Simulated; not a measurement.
# Energy profile

The step: CH₆OSi ([CH3][O][SiH3]) + NH₃ → SiNH₅ ([NH2][SiH3]) + CH₄O ([CH3][OH]); bonds formed: Si1–N8, O2–H7; bonds broken: Si1–O2, H7–N8 (atoms numbered as in the saddle structure below).

```xyz
13
angstrom
Si -0.5112 1.0337 0.5198
O 0.1374 -0.2898 -0.8623
C -0.4928 -1.4998 -1.1502
H -1.5189 -0.0075 0.8799
H -0.7551 1.9944 -0.5833
H -0.6881 1.9469 1.7200
H 1.1087 -0.1062 -0.0740
N 1.3069 0.6777 0.8353
H 0.1230 -2.3583 -0.8513
H -0.6907 -1.5857 -2.2241
H -1.4530 -1.5789 -0.6195
H 1.5045 0.3190 1.7607
H 1.9292 1.4545 0.6489
```

Electronic energies by CCSD(T) at an estimated basis limit (MP2 extrapolated from triple and quadruple zeta, plus CCSD(T) − MP2 in triple zeta), on PBE0-D4/def2-TZVP structures; CH₉NOSi, closed shell; no counterpoise correction. Basis: def2-TZVPP and def2-QZVPP; cores frozen in the correlated methods. Extrapolation: Hartree–Fock as exp(−7.88 √X), correlation as X^−2.97.

(1) Give the profile in kcal/mol, counted from the separated reactants. (An estimate is asked for; the value comes from the calculation.)

No T1 diagnostic of these runs exceeds 0.011.

Answers

(1) Computed:
```csv
point,kcal/mol
"separated: CH₆OSi (linked as [CH3][O][SiH3]; Si1, O2, C3, H4, H5, H6, H9, H10, H11; singlet) + NH₃ (H7, N8, H12, H13; singlet)",0.00
start structure,-2.63
saddle,30.57
end structure,5.65
"separated: SiNH₅ (linked as [NH2][SiH3]; Si1, H4, H5, H6, N8, H12, H13; singlet) + CH₄O (linked as [CH3][OH]; O2, C3, H7, H9, H10, H11; singlet)",10.96
```

For scale, one of the runs: CCSD(T)/def2-TZVPP, 261 basis functions, launched by `dft run in.yaml --threads 4 --pin off --events-out ev --progress --plain --max-ram 9574MiB`. The run took 2.1 min on 4 CPU threads of an Arm Neoverse V2 (shared host), with 6.3 GiB of host memory at its peak.
